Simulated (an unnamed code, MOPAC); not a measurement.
Molecule: bis(ethenyl)borinic acid, C4H7BO, net charge 0, singlet state. SMILES: C=CB(O)C=C

Atoms: C1, C2, B3, O4, C5, C6, H7, H8, H9, H10, H11, H12, H13. Bonds: C1-C2, C1-H7, C1-H8, C2-B3, C2-H9, B3-O4, B3-C5, O4-H10, C5-C6, C5-H11, C6-H12, C6-H13.

Bond lengths (Å) and angles (degrees) optimised at AM1 with MOPAC; PM3 with MOPAC; HF/STO-3G with the unnamed code; HF/3-21G with the unnamed code; B3LYP/LANL2DZ with the unnamed code; MP2/6-31G* with the unnamed code, each started from the B3LYP-D3(BJ)/def2-TZVP structure (unnamed code) of the last column. A row stands for all coordinates that are equal there; 11 of 26 kinds are shown. 6-31G* holds six Cartesian d functions. No wavenumbers were computed at HF/STO-3G, B3LYP/LANL2DZ, MP2/6-31G*, so these may be saddle points.

```csv
coordinate,AM1,PM3,HF/STO-3G,HF/3-21G,B3LYP/LANL2DZ,MP2/6-31G*,B3LYP-D3(BJ)/def2-TZVP
C1-C2,1.330,1.329,1.316,1.325,1.357,1.347,1.335
C1-H7,1.099,1.087,1.084,1.075,1.091,1.088,1.085
C1-H8,1.099,1.087,1.083,1.074,1.089,1.087,1.084
C2-B3,1.536,1.521,1.564,1.558,1.556,1.559,1.557
C2-H9,1.097,1.096,1.084,1.079,1.094,1.090,1.088
B3-O4,1.345,1.366,1.345,1.386,1.393,1.376,1.368
B3-C5,1.541,1.528,1.573,1.572,1.569,1.569,1.565
O4-H10,0.962,0.946,0.982,0.962,0.974,0.972,0.962
C1-C2-B3,124.9,123.8,123.0,121.8,123.9,122.3,123.5
C2-B3-O4,117.9,116.4,116.8,116.6,117.4,117.2,117.5
C2-B3-C5,119.8,120.9,120.7,121.8,120.8,122.0,121.0
```

Mean signed difference of all 12 bond lengths from B3LYP-D3(BJ)/def2-TZVP: AM1 0.000 Å, PM3 -0.006 Å, HF/STO-3G -0.003 Å, HF/3-21G -0.004 Å, B3LYP/LANL2DZ 0.010 Å, MP2/6-31G* 0.005 Å.
